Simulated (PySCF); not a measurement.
**Telling isomers of C5H8O4Si apart by NMR**

- NMR shieldings at PBE0/pcSseg-1/GIAO
- geometry from GFN2-xTB
- program: PySCF
- non-relativistic, equivalent nuclei averaged, no solvent, one conformer

Chemical shifts δ = σref − σ; TMS for 1H (σref 31.72) and 13C (σref 186.93), all at this level. Where no couplings were computed, multiplicities follow the n + 1 count of equivalent neighbours, and m marks all less simple cases (inequivalent or close neighbours, rings, F or P nearby). Acid and N–H amide carbonyl carbons lie up to 10 ppm further downfield in solution (hydrogen bonding). Shifts are as computed. Against solution values, carbons near 30 ppm lie about +3 ppm off and those near 130 ppm about +5 ppm. Of 1309 compounds with measured shifts, 239 miss one by over three times the rms of a fit or turn the order of signals round; such compounds aren't used in these exercises. OH and NH positions are gas-phase values without hydrogen bonding to other molecules.

(1) Tabulate the signals of `C=C[C@@H]1OC(=O)O[C@H]1O[SiH3]`, `CO[SiH](C#CC(=O)O)OC`, `O=CO[C@@H]1OCC(=O)C[SiH2]1`, `C=C[C@@H]1O[SiH2]O[C@H](C=O)O1` and their relative energies.

(2) What is the quickest way to tell C=C[C@@H]1OC(=O)O[C@H]1O[SiH3] from O=CO[C@@H]1OCC(=O)C[SiH2]1?

(3) What is the quickest way to tell CO[SiH](C#CC(=O)O)OC from C=C[C@@H]1O[SiH2]O[C@H](C=O)O1?

(4) What is the quickest way to tell C=C[C@@H]1OC(=O)O[C@H]1O[SiH3] from CO[SiH](C#CC(=O)O)OC?

Results:

(1) 
```tsv
SMILES	carbon types	δC	δH	E rel. (kcal/mol)
C=C[C@@H]1OC(=O)O[C@H]1O[SiH3]	1×C 3×CH 1×CH2	158.8, 140.6, 123.8, 101.4, 88.9	6.14 (m, 1H), 5.99 (m, 1H), 5.74 (m, 1H), 5.54 (m, 1H), 4.89 (s, 3H), 4.84 (m, 1H)	0.0
CO[SiH](C#CC(=O)O)OC	3×C 2×CH3	157.6, 98.5, 97.4, 50.6	6.37 (br s, 1H), 4.74 (s, 1H), 3.89 (s, 6H)	0.9
O=CO[C@@H]1OCC(=O)C[SiH2]1	1×C 2×CH 2×CH2	213.1, 163.1, 90.9, 74.6, 29.7	8.11 (s, 1H), 7.12 (m, 1H), 4.80 (m, 1H), 4.62 (m, 1H), 4.31 (m, 1H), 4.30 (m, 1H), 2.82 (m, 1H), 2.28 (m, 1H)	14.6
C=C[C@@H]1O[SiH2]O[C@H](C=O)O1	4×CH 1×CH2	207.5, 144.5, 134.7, 98.5, 98.5	10.01 (d, 1H), 6.09 (m, 1H), 6.07 (m, 1H), 6.05 (m, 1H), 5.85 (m, 1H), 5.63 (m, 1H), 5.37 (m, 1H), 5.18 (m, 1H)	4.1
```

Energies are electronic energies at PBE0/pcSseg-1 on these geometries, without zero-point or thermal terms, each for the one conformer computed, which needn't be the lowest.

(2) Both give the same number of carbon signals, but DEPT or the intensities differ. The first has a carbonate carbon (C) at 158.8 ppm, the second an sp3 CH2 bonded to Si, α to a carbonyl at 29.7 ppm. Their most deshielded carbons lie at 158.8 and 213.1 ppm. In the proton spectra the most deshielded non-exchanging signals are 6.14 (m, 1H) and 8.11 (s, 1H).

(3) Count the carbon signals: 4 against 5. The first has a carboxylic acid carbon (C) at 157.6 ppm, the second an aldehyde carbonyl carbon (CH) at 207.5 ppm. In the proton spectra the most deshielded non-exchanging signals are 4.74 (s, 1H) and 10.01 (d, 1H).

(4) Count the carbon signals: 5 against 4. The first has an alkene CH at 140.6 ppm, the second an alkyne carbon (C) at 97.4 ppm. Their most deshielded carbons lie at 158.8 and 157.6 ppm. In the proton spectra the most deshielded non-exchanging signals are 6.14 (m, 1H) and 4.74 (s, 1H).

Timing: 4 timed runs behind this (PBE0/pcSseg-1 NMR shielding; inputs of 18 atoms) took 51 to 83 s of wall time each, on one thread of Arm Neoverse N1 or Arm Neoverse V2. The hosts were shared with other jobs, which can slow a run.
